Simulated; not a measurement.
Input:

Input:
```yaml
crystal:
  periodic: [false, false, false]
  atoms:
    - {symbol: C, position_ang: [-0.24867647, 0.22698304, -0.06243648]}
    - {symbol: F, position_ang: [-0.83448485, -0.12154239, 1.07220355]}
    - {symbol: F, position_ang: [-0.74969050, -0.49343733, -1.05388023]}
    - {symbol: I, position_ang: [1.83898394, 0.36671659, -0.00293596]}
basis:
  gaussian:
    orbitals: def2-TZVP
hamiltonian:
  xc: b3lyp
  dispersion: d3bj
magnetization: {spin_polarized: true, initial_magnetization: 1}
relax: {f_tol: 0.002, max_steps: 150}
```

**Question.** Predict the final energy.

**Answer.** -535.63176 Eh (B3LYP-D3(BJ)/def2-TZVP). The basis has 143 functions.
